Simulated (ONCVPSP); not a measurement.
**Building the ONCV potential for Ce (Z = 58) (PBE, fully relativistic).**

| Quantity | Value |
| --- | --- |
| Element | cerium |
| Generator | ONCVPSP 4.0.1 |
| Type | optimised norm-conserving Vanderbilt (ONCV) |
| Functional | PBE |
| Relativity | fully relativistic |
| Frozen core | [Kr] 4d10 |
| Valence charge | 12 |
| Reference configuration | 4f1 5s2 5p6 5d1 (charge +2) |
| Partial waves | 5s: rc 2.15 bohr, ncon 3, nbas 7, qcut 5.9 1/bohr, 2 projectors, debl 0.9 Ha; 5p: rc 2.90 bohr, ncon 4, nbas 8, qcut 3.8 1/bohr, 2 projectors, debl 1.8 Ha; 5d: rc 2.90 bohr, ncon 4, nbas 8, qcut 5 1/bohr, 2 projectors, debl 3.3 Ha; 4f: rc 1.40 bohr, ncon 4, nbas 9, qcut 10.6 1/bohr, 3 projectors, debl 3.1 Ha |
| Local potential | polynomial inside 1.30 bohr (lpopt 5, dvloc0 4 Ha) |
| Core correction | Teter function, fcfact 5.25, rcfact 1.2 |

Open shells are filled in proportion to 2j + 1.

In the s channel the program set the typed energies aside and used -1.959, 0.250 Ha. In the p channel the program set the typed energies aside and used -1.289, 0.050 Ha (j = l + 1/2; the other j can differ).

All-electron outer shells of the reference configuration (PBE, scalar-relativistic, ld1.x):

```csv
shell,level (eV),outermost node (bohr),outermost maximum (bohr)
5s,-53.37,0.75,1.37
5p,-35.93,0.81,1.55
4f,-18.18,–,0.71
5d,-14.85,0.92,2.07
```

(1) Estimate the cutoffs (Ha) at which the residual kinetic energy of the hardest occupied pseudo-wave falls to 1 and 0.1 mHa per electron.

(2) Does the potential have ghost states?

(3) Which valence shell sets the plane-wave cutoff?

Results:

(1) 53 Ha and 126 Ha.

(2) No bound ghost flagged; GHOST(+) flagged for s at 32.9 eV.

(3) 4f: 53 Ha for 1 mHa per electron, against 12 Ha for 5s.

Its largest configuration-test error is +1.5 meV (4f1 5s2 5p6 5d1 6s2). 1 of 4 tests not solved or not reliable.

Time and hardware: the ONCVPSP run behind this took 18 s on one thread (processor not recorded).
